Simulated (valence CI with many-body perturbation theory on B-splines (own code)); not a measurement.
# E1 transitions of Lv⁸⁵⁺

Calculated by relativistic CI+MBPT: three valence electrons over a frozen Dirac-Fock core [Ar] 3d10, a basis of 11 s, 11 p, 10 d, 8 f, 5 g, 2 h functions for each j, with the one-electron correlation potential Σ1, the two-electron term Σ2, the three-electron term Σ3, Breit, model QED; selected CI, second order for the rest, scaled by the run's own slope (own B-spline code, finite nucleus).

No measured spectrum was set against this ion. As an estimate, large intervals hold to a few tenths of a per cent, small ones and those within an open d or f shell to about a per cent. The list stops below the first excitations out of the core. The start configuration was taken from a lighter ion of the sequence.

Lines 151 to 200 of 545 in falling wavelength, among levels below 251.57 Ry, chosen from the strongest by gf and those to the six lowest levels. Wavelengths and rates use the calculated energies. Electric multipoles are in the length gauge with retardation, E1 and E2 with the static RPA response of the core. Weak lines are less certain than strong ones. Lines between different terms over intervals too small for the method are left out, as are lines whose strength nearly cancels. The highest levels of a list are the least certain.

Levels are named by their leading jj configuration (3d3/2^4 stands for four electrons in 3d with j = 3/2), which in mixed levels can hold well under half, so a name can repeat and another be missing. Letters in brackets count levels of one name in rising energy.

```csv
λ vac (Å),Upper,Lower,A (s⁻¹),S (a.u.)
39.47,(4p1/2 4p3/2 4d3/2) J=1/2 [b],(4p1/2 4p3/2^2) J=1/2,1.48e+10,8.97e-04
39.38,(4s 4p1/2 4f5/2) J=5/2 [b],(4s 4p1/2 4d5/2) J=3/2,1.17e+09,2.12e-04
39.37,(4s 4p1/2 4d3/2) J=3/2 [b],(4s 4p1/2 4p3/2) J=1/2,1.77e+10,2.13e-03
39.31,(4s 4p1/2 4f5/2) J=3/2,(4s 4p1/2 4d5/2) J=3/2,1.95e+10,2.34e-03
39.18,(4s 4p3/2 4d3/2) J=3/2 [a],(4s 4p3/2^2) J=5/2,6.20e+10,7.37e-03
39.14,(4s 4p3/2 4d3/2) J=3/2 [b],(4s 4p3/2^2) J=1/2,1.70e+10,2.01e-03
39.11,(4p1/2^2 4f5/2) J=5/2,(4p1/2^2 4d5/2) J=5/2,3.35e+10,5.94e-03
39.10,(4s 4d3/2^2) J=1/2,(4s 4p3/2 4d3/2) J=3/2 [b],4.60e+10,2.71e-03
39.07,(4s 4p1/2 4f5/2) J=5/2 [b],(4s 4p1/2 4d5/2) J=5/2 [b],1.35e+10,2.39e-03
39.02,(4s 4p3/2 4d3/2) J=5/2 [b],(4s 4p3/2^2) J=3/2,5.02e+09,8.84e-04
39.01,(4s 4p1/2 4f5/2) J=5/2 [a],(4s 4p1/2 4d5/2) J=5/2 [a],1.40e+10,2.46e-03
39.00,(4s 4p3/2 4d3/2) J=5/2 [a],(4s 4p3/2^2) J=5/2,1.79e+10,3.15e-03
39.00,(4s 4p1/2 4f5/2) J=3/2,(4s 4p1/2 4d5/2) J=5/2 [b],1.95e+09,2.28e-04
38.98,(4s 4p1/2 4d3/2) J=3/2 [b],(4s 4p1/2 4p3/2) J=3/2 [b],1.36e+10,1.59e-03
38.91,(4s 4p1/2 4f5/2) J=7/2,(4s 4p1/2 4d5/2) J=7/2,2.89e+10,6.73e-03
38.75,(4p1/2^2 4f7/2) J=7/2,(4s 4p1/2 4f5/2) J=5/2 [a],2.81e+08,6.45e-05
38.62,(4s^2 4f5/2) J=5/2,(4s^2 4d5/2) J=5/2,1.99e+10,3.39e-03
38.57,(4s 4p3/2 4d3/2) J=1/2 [b],(4s 4p3/2^2) J=3/2,4.72e+10,2.68e-03
38.53,(4s 4d3/2^2) J=3/2,(4s 4p3/2 4d3/2) J=1/2 [a],1.35e+10,1.53e-03
38.45,(4s 4d3/2^2) J=3/2,(4s 4p3/2 4d3/2) J=3/2 [a],4.66e+10,5.23e-03
38.14,(4s^2 4d3/2) J=3/2,(4s^2 4p3/2) J=3/2,4.81e+10,5.27e-03
38.10,(4s 4p3/2 4d3/2) J=7/2,(4s 4p3/2^2) J=5/2,1.71e+10,3.73e-03
38.07,(4s 4p1/2 4d3/2) J=5/2,(4s 4p1/2 4p3/2) J=3/2 [a],1.42e+09,2.32e-04
38.01,(4p1/2 4p3/2 4d3/2) J=3/2 [b],(4p1/2 4p3/2^2) J=5/2,2.94e+10,3.19e-03
38.01,(4s 4p3/2 4d3/2) J=1/2 [b],(4s 4p3/2^2) J=1/2,1.28e+10,6.93e-04
37.98,(4s 4d3/2^2) J=5/2,(4s 4p3/2 4d3/2) J=7/2,2.73e+10,4.43e-03
37.84,(4p1/2 4p3/2 4d3/2) J=5/2 [b],(4p1/2 4p3/2^2) J=5/2,6.30e+09,1.01e-03
37.83,(4s 4p3/2 4f5/2) J=7/2,(4s 4p3/2 4d5/2) J=9/2,2.50e+10,5.35e-03
37.83,(4s 4p1/2 4f5/2) J=5/2 [b],(4s 4p1/2 4d5/2) J=7/2,1.86e+09,2.98e-04
37.70,(4p1/2 4p3/2 4d3/2) J=3/2 [b],(4p1/2 4p3/2^2) J=3/2,1.05e+10,1.11e-03
37.54,(4p1/2 4p3/2 4d3/2) J=5/2 [b],(4p1/2 4p3/2^2) J=3/2,2.68e+10,4.20e-03
37.33,(4p1/2 4p3/2 4d3/2) J=1/2 [b],(4p1/2 4p3/2^2) J=3/2,1.02e+11,5.25e-03
37.13,(4s 4d3/2^2) J=5/2,(4s 4p3/2 4d3/2) J=5/2 [a],4.33e+10,6.56e-03
36.96,(4s 4d3/2^2) J=5/2,(4s 4p3/2 4d3/2) J=3/2 [a],1.08e+10,1.62e-03
36.67,(4s 4p1/2 4d3/2) J=3/2 [b],(4s 4p1/2 4p3/2) J=5/2,1.34e+09,1.30e-04
36.24,(4s 4p1/2 4f5/2) J=5/2 [b],(4s 4p1/2 4d5/2) J=5/2 [a],1.20e+10,1.69e-03
36.18,(4s 4p1/2 4f5/2) J=3/2,(4s 4p1/2 4d5/2) J=5/2 [a],2.10e+09,1.96e-04
35.67,(4s 4p3/2 4d3/2) J=3/2 [b],(4s 4p3/2^2) J=5/2,1.49e+10,1.33e-03
35.67,(4s 4d3/2^2) J=1/2,(4s 4p3/2 4d3/2) J=1/2 [a],1.73e+10,7.73e-04
35.60,(4s 4d3/2^2) J=1/2,(4s 4p3/2 4d3/2) J=3/2 [a],5.64e+10,2.51e-03
35.42,(4s 4p1/2 4d3/2) J=1/2,(4s 4p1/2 4p3/2) J=3/2 [a],2.05e+10,8.98e-04
35.09,(4s 4p3/2 4d3/2) J=5/2 [b],(4s 4p3/2^2) J=5/2,1.39e+10,1.78e-03
34.90,(4s 4p1/2 4d3/2) J=3/2 [b],(4s 4p1/2 4p3/2) J=3/2 [a],4.21e+10,3.54e-03
34.02,(4s 4p1/2 4f7/2) J=7/2 [a],(4s 4p1/2 4d5/2) J=5/2 [b],8.67e+09,1.35e-03
33.07,(4s 4p1/2 4f7/2) J=7/2 [a],(4s 4p1/2 4d5/2) J=7/2,8.64e+09,1.23e-03
32.27,(4s 4p1/2 4f7/2) J=7/2 [b],(4s 4p1/2 4d5/2) J=5/2 [b],6.99e+11,9.27e-02
32.23,(4s 4p1/2 4f7/2) J=5/2,(4s 4p1/2 4d5/2) J=3/2,8.37e+11,8.29e-02
32.02,(4s 4p1/2 4f7/2) J=5/2,(4s 4p1/2 4d5/2) J=5/2 [b],1.31e+11,1.27e-02
31.92,(4s^2 4f7/2) J=7/2,(4s^2 4d5/2) J=5/2,8.75e+11,1.12e-01
31.88,(4p1/2^2 4f7/2) J=7/2,(4p1/2^2 4d5/2) J=5/2,6.70e+11,8.58e-02
```

The run behind this took 1.9 min on one thread of Arm Neoverse N1. The host was shared with other jobs.
